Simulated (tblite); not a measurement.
Parent: `[CH3:1][SiH2:2][C:3]([CH3:4])([CH3:5])[CH3:6]`, C5H14Si.

Computed geometry: GFN2-xTB, gas phase. One conformer each, not checked by frequencies here.

```
coordinate of the parent    value
                  C1–Si2  1.898 Å
                  Si2–C3  1.921 Å
                   C3–C4  1.529 Å
                   C3–C5  1.530 Å
                   C3–C6  1.530 Å
               C1–Si2–C3   111.2°
               Si2–C3–C4   109.5°
               Si2–C3–C5   110.7°
               Si2–C3–C6   110.6°
                C4–C3–C5   108.6°
                C4–C3–C6   108.7°
                C5–C3–C6   108.7°
```

Problem. How does the shared frame change in `[CH3:1][Si@@H:2]([CH2:3][C:4]#[N:5])[C:6]([CH3:7])([CH3:8])[CH3:9]` with C1–Si2–C3–C4 69°, C7H15NSi? Atoms pair as C1 = C1, Si2 = Si2, C3 = C6, C4 = C8, C5 = C7, C6 = C9 (parent first).

Solution. 
| parent | relative | value in the relative | change |
| --- | --- | --- | --- |
| C1–Si2 | C1–Si2 | 1.899 Å | +0.001 |
| Si2–C3 | Si2–C6 | 1.923 Å | +0.002 |
| C3–C4 | C6–C8 | 1.531 Å | +0.002 |
| C3–C5 | C6–C7 | 1.531 Å | +0.001 |
| C3–C6 | C6–C9 | 1.531 Å | +0.001 |
| C1–Si2–C3 | C1–Si2–C6 | 112.4° | +1.2 |
| Si2–C3–C4 | Si2–C6–C8 | 110.5° | +1.0 |
| Si2–C3–C5 | Si2–C6–C7 | 109.4° | -1.3 |
| Si2–C3–C6 | Si2–C6–C9 | 110.9° | +0.3 |
| C4–C3–C5 | C8–C6–C7 | 108.7° | +0.1 |
| C4–C3–C6 | C8–C6–C9 | 108.6° | -0.1 |
| C5–C3–C6 | C7–C6–C9 | 108.7° | 0.0 |

No shared bond changes by more than 0.004 Å. Bonds of the relative outside the shared frame: Si2–C3 1.930, C3–C4 1.425, C4≡N5 1.145 Å. Point group Cs → C1.

Problem. How does the shared frame change in `[CH3:1][CH2:2][O:3][Si@H:4]([CH3:5])[C:6]([CH3:7])([CH3:8])[CH3:9]` with C1–C2–O3–Si4 169°, C2–O3–Si4–C5 -56°, C7H18OSi? Atoms pair as C1 = C5, Si2 = Si4, C3 = C6, C4 = C8, C5 = C7, C6 = C9 (parent first).

Solution. 
| parent | relative | value in the relative | change |
| --- | --- | --- | --- |
| C1–Si2 | C5–Si4 | 1.904 Å | +0.006 |
| Si2–C3 | Si4–C6 | 1.910 Å | -0.011 |
| C3–C4 | C6–C8 | 1.529 Å | 0.000 |
| C3–C5 | C6–C7 | 1.527 Å | -0.003 |
| C3–C6 | C6–C9 | 1.530 Å | 0.000 |
| C1–Si2–C3 | C5–Si4–C6 | 112.6° | +1.4 |
| Si2–C3–C4 | Si4–C6–C8 | 110.2° | +0.7 |
| Si2–C3–C5 | Si4–C6–C7 | 109.2° | -1.5 |
| Si2–C3–C6 | Si4–C6–C9 | 111.1° | +0.5 |
| C4–C3–C5 | C8–C6–C7 | 108.8° | +0.2 |
| C4–C3–C6 | C8–C6–C9 | 108.7° | 0.0 |
| C5–C3–C6 | C7–C6–C9 | 108.8° | +0.1 |

Of the parent's bonds, Si2–C3 changes most (-0.011 Å). Bonds of the relative outside the shared frame: C1–C2 1.521, C2–O3 1.401, O3–Si4 1.624 Å. Point group Cs → C1.

Problem. How does the shared frame change in `[CH3:1][S:2][Si@H:3]([CH3:4])[C:5]([CH3:6])([CH3:7])[CH3:8]` with C1–S2–Si3–C4 -54°, C6H16SSi? Atoms pair as C1 = C4, Si2 = Si3, C3 = C5, C4 = C7, C5 = C6, C6 = C8 (parent first).

Solution. 
```csv
parent,relative,value in the relative,change
C1–Si2,C4–Si3,1.902 Å,+0.004
Si2–C3,Si3–C5,1.913 Å,-0.008
C3–C4,C5–C7,1.529 Å,0.000
C3–C5,C5–C6,1.530 Å,0.000
C3–C6,C5–C8,1.527 Å,-0.003
C1–Si2–C3,C4–Si3–C5,113.0°,+1.8
Si2–C3–C4,Si3–C5–C7,109.9°,+0.4
Si2–C3–C5,Si3–C5–C6,110.7°,0.0
Si2–C3–C6,Si3–C5–C8,109.2°,-1.4
C4–C3–C5,C7–C5–C6,108.9°,+0.3
C4–C3–C6,C7–C5–C8,109.0°,+0.3
C5–C3–C6,C6–C5–C8,109.1°,+0.4
```

Of the parent's bonds, Si2–C3 changes most (-0.008 Å). Bonds of the relative outside the shared frame: C1–S2 1.818, S2–Si3 2.159 Å. Point group Cs → C1.

Problem. How does the shared frame change in `[CH3:1][Si@H:2]([NH:3][SiH3:4])[C:5]([CH3:6])([CH3:7])[CH3:8]` with C1–Si2–N3–Si4 179°, C5H17NSi2? Atoms pair as C1 = C1, Si2 = Si2, C3 = C5, C4 = C6, C5 = C7, C6 = C8 (parent first).

Solution. 
| parent | relative | value in the relative | change |
| --- | --- | --- | --- |
| C1–Si2 | C1–Si2 | 1.899 Å | +0.001 |
| Si2–C3 | Si2–C5 | 1.922 Å | +0.001 |
| C3–C4 | C5–C6 | 1.528 Å | -0.001 |
| C3–C5 | C5–C7 | 1.530 Å | 0.000 |
| C3–C6 | C5–C8 | 1.530 Å | 0.000 |
| C1–Si2–C3 | C1–Si2–C5 | 111.4° | +0.2 |
| Si2–C3–C4 | Si2–C5–C6 | 110.0° | +0.5 |
| Si2–C3–C5 | Si2–C5–C7 | 110.7° | 0.0 |
| Si2–C3–C6 | Si2–C5–C8 | 110.1° | -0.5 |
| C4–C3–C5 | C6–C5–C7 | 108.7° | +0.1 |
| C4–C3–C6 | C6–C5–C8 | 108.5° | -0.2 |
| C5–C3–C6 | C7–C5–C8 | 108.9° | +0.2 |

No shared bond changes by more than 0.004 Å. Bonds of the relative outside the shared frame: Si2–N3 1.736, N3–Si4 1.731 Å. Point group Cs → C1.

Timing: 5 timed runs behind this (GFN2-xTB geometry optimisation; inputs of 20 to 27 atoms) needed 0.25 to 5.7 s of wall time each (median 2.3 s), on one thread of Arm Neoverse N1. The hosts were shared, so the times are rough.
